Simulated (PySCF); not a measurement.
A series of octahedral complexes of Different ions with NCH ligands

All values are computed with PySCF: state-averaged CASSCF of the d shell with SC-NEVPT2, spin-free X2C, triple-zeta basis on the metal and double-zeta on the ligands, mean-field spin-orbit coupling; model geometries with bond lengths from ionic radii.

| complex | point group | M–L / Å | L–M–L / ° (cis) | solvent |
| --- | --- | --- | --- | --- |
| [Co(NCH)6]2+ | Oh | 2.17 | 90 | none |
| [Ti(NCH)6]2+ | Oh | 2.28 | 90 | none |
| [V(NCH)6]2+ | Oh | 2.21 | 90 | none |
| [Mo(NCH)6]3+ | Oh | 2.11 | 90 | none |
| [Cr(NCH)6]3+ | Oh | 2.04 | 90 | none |
| [Ag(NCH)6]2+ | Oh | 2.36 | 90 | none |
| [Cu(NCH)6]2+ | Oh | 2.15 | 90 | none |

For [Mo(NCH)6]3+ the d shell alone is too small an active space: its values show what this model gives and aren't sound predictions.

(1) Rank by 10Dq at CASSCF level, lowest first.
A. [Ag(NCH)6]2+
B. [Co(NCH)6]2+
C. [Mo(NCH)6]3+
D. [Cu(NCH)6]2+
E. [Ti(NCH)6]2+
F. [Cr(NCH)6]3+

(2) Rank by the nephelauxetic ratio at CASSCF level, lowest first.
A. [Mo(NCH)6]3+
B. [Cr(NCH)6]3+
C. [V(NCH)6]2+
D. [Co(NCH)6]2+
E. [Ti(NCH)6]2+

(3) Rank by the spin-orbit constant ζ, lowest first.
A. [Co(NCH)6]2+
B. [Mo(NCH)6]3+
C. [Ti(NCH)6]2+
D. [Cr(NCH)6]3+
E. [V(NCH)6]2+
F. [Ag(NCH)6]2+
G. [Cu(NCH)6]2+

(4) What are the ground states and moments?

The octahedral shape is imposed. Real complexes may take another, with another ground state.

Answers

(1) D (5727 cm⁻¹), B (7170 cm⁻¹), A (8748 cm⁻¹), E (13761 cm⁻¹), F (16890 cm⁻¹), C (33236 cm⁻¹).

(2) A (0.803), B (0.885), E (0.901), C (0.917), D (0.964).

(3) C (116 cm⁻¹), E (167 cm⁻¹), D (258 cm⁻¹), A (518 cm⁻¹), B (700 cm⁻¹), G (809 cm⁻¹), F (1722 cm⁻¹).

(4) 
```
     complex  shell  ground state (NEVPT2)  total orbital splitting (CASSCF fit) / cm⁻¹  μeff(300 K) / μB
[Co(NCH)6]2+     d7                   4T1g                                         7170              5.31
[Ti(NCH)6]2+     d2                   3T1g                                        13761              2.98
 [V(NCH)6]2+     d3                   4A2g                                        12960              3.86
[Mo(NCH)6]3+     d3                   4A2g                                        33236              3.81
[Cr(NCH)6]3+     d3                   4A2g                                        16890              3.84
[Ag(NCH)6]2+     d9                    2Eg                                         8748              2.19
[Cu(NCH)6]2+     d9                    2Eg                                         5727              2.12
```

Cost: 7 timed runs behind this (inputs of 19 atoms) took 35 to 75 s of wall time each (median 56 s), on one thread of various Arm Neoverse and Intel Xeon processors. The hosts were shared with other jobs.
